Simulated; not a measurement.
Born–Oppenheimer molecular dynamics of CH4AlFS (8 atoms, charge 0, multiplicity 1). It starts from a relaxed structure.

Theory: UKS BHLYP/STO-3G.

```yaml
ensemble: NVT, Langevin thermostat
time_step: 0.5 fs
steps_asked: 100
set_temperature: 500 K
friction: 0.005 /fs
seed: 275278
```

First frame:

```xyz
8
Properties=species:S:1:pos:R:3
F -1.800 1.329 -0.026
Al -0.246 1.050 -0.404
C 0.666 -0.243 0.614
S -0.007 -1.327 -0.756
H 0.444 1.803 -1.472
H 0.321 -0.619 1.575
H 1.751 -0.308 0.575
H -1.129 -1.685 -0.105
```

Question: What does the run give?

Answer: All steps were run.

```yaml
steps_done: 100
time_covered: 50 fs
mean_temperature_over_the_second_half: 263 K
spread_of_the_potential_energy_over_the_second_half: 7.4 meV per atom
mean_potential_energy_of_the_second_half_above_the_start: 28.8 meV per atom
```

The mean temperature of the second half is 47 % below the set value. A run of 0.05 ps of so small a system gives no equilibrium averages. Limits of this set-up: minimal basis.

Question: What happens to the structure?

Answer: The same pairs are bonded in the first frame and the last. Pairs count as bonded within 1.25 times the sum of covalent radii (0.12 Å more for H–H). The details hang on the random start.

Question: How do temperature and energy run in time?

Answer: 
| time (fs) | T (K) | potential energy less start (eV) |
| --- | --- | --- |
| 0.0 | 438 | 0.000 |
| 2.5 | 357 | 0.110 |
| 5.0 | 277 | 0.203 |
| 7.5 | 264 | 0.210 |
| 10.0 | 188 | 0.252 |
| 12.5 | 194 | 0.254 |
| 15.0 | 227 | 0.233 |
| 17.5 | 286 | 0.184 |
| 20.0 | 380 | 0.121 |
| 22.5 | 314 | 0.222 |
| 25.0 | 301 | 0.238 |
| 27.5 | 283 | 0.232 |
| 30.0 | 228 | 0.304 |
| 32.5 | 201 | 0.322 |
| 35.0 | 174 | 0.320 |
| 37.5 | 261 | 0.218 |
| 40.0 | 294 | 0.159 |
| 42.5 | 262 | 0.193 |
| 45.0 | 294 | 0.175 |
| 47.5 | 320 | 0.166 |
| 50.0 | 314 | 0.201 |

Time of the run: 4.3 min on 1 thread of Intel(R) Xeon(R) Processor @ 2.70GHz (shared host), peak memory 0.13 GiB.
